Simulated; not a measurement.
Lu V, configuration [Xe] 4f13. All-electron calculation, scalar-relativistic Kohn-Sham, RPBE, spin-polarised, spherical densities, finite nucleus; open shells are filled with parallel spins first (spin-orbit coupling, left out, can overturn this in heavy ions); Fermi nuclear charge, rms radius 5.37 fm. Program: a radial shooting solver on a logarithmic mesh with Libxc functionals.

Radial electron density D(r) = 4 pi r^2 rho(r):

r (bohr),D(r) (e/bohr),spin D(r)
0.00186,16.40,0.00000522
0.002442,24.02,0.00000754
0.00323,34.64,0.0000106
0.004274,48.17,0.0000143
0.00561,63.40,0.0000178
0.007423,79.18,0.0000201
0.009744,91.24,0.0000193
0.01289,96.42,0.0000133
0.01692,93.19,0.00000130
0.02239,86.49,-0.0000186
0.02939,87.62,-0.0000558
0.03889,104.2,-0.000147
0.05104,124.9,-0.000253
0.06753,126.3,0.000500
0.08864,106.5,0.00686
0.1173,100.1,0.0376
0.1552,115.8,0.142
0.2037,103.4,0.392
0.2695,64.33,0.846
0.3538,59.64,1.34
0.4681,67.41,1.56
0.6144,47.36,1.31
0.8129,24.54,0.825
1.067,15.18,0.391
1.412,8.464,0.115
1.853,2.891,0.0162
2.452,0.4789,-0.000199
3.218,0.03578,-0.000218
4.258,0.0007642,-0.00000968

D(r) has 4 maxima, at r = 0.0132, 0.0594, 0.165, 0.446 bohr, and minima at 0.0252, 0.107, 0.316 bohr, inside which lie 1.91, 11.05, 29.79 electrons.

The run behind this took 0.25 s of wall time on one thread (processor not recorded).
